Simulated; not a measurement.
Stretching the Sn1–H2 bond in H2Sn (SMILES [SnH2]) (multiplicity 1 held, fragments rigid). Energies count from the point at 1.780 Å.
Geometry at that point (charge 0, multiplicity 1):
```xyz
3

Sn     0.00659    -0.00056     0.04773
H     -0.17502    -1.25086    -1.20678
H     -0.15443     1.27894    -1.17987
```

R- and RO- levels are restricted; in cc, def2 and unpolarised 6-31G sets they are followed outwards from rest. Unrestricted levels (U-) break spin symmetry where that is lower. Levels need not reach the same state.

Frozen-core correlation. Filled d and f shells under p-block atoms count as core.

The values were computed with an electronic-structure code (Gaussian orbitals).  In def2 rows elements past Kr take small-core potentials, without spin–orbit coupling.

Problem. One of these levels gives 67.14 kcal/mol for the energy at R = 5.697 Å. Name it.
A. R-SCS-MP2/def2-SVP
B. R-MP2/def2-SVP
C. R-CCSD/def2-SVP
D. U-CCSD(T)/def2-SVP

Solution. C, R-CCSD/def2-SVP. The others give 86.68 (R-MP2/def2-SVP), 76.70 (R-SCS-MP2/def2-SVP), 61.31 (U-CCSD(T)/def2-SVP). With the bond this far stretched, R-CCSD on its closed-shell reference ends too high, and the two restricted MP2 levels higher still: this is a failure of those methods, not the true energy of breaking the bond.

Doubts at one or more of the structures used: a restricted determinant that unrestricted orbitals would lower (R-MP2/def2-SVP, R-SCS-MP2/def2-SVP, R-CCSD/def2-SVP); other coupled-cluster roots lie near (R-CCSD/def2-SVP); T1 above 0.05 (R-CCSD/def2-SVP, U-CCSD(T)/def2-SVP); a spin-contaminated determinant (U-CCSD(T)/def2-SVP).

The program is an electronic-structure code.
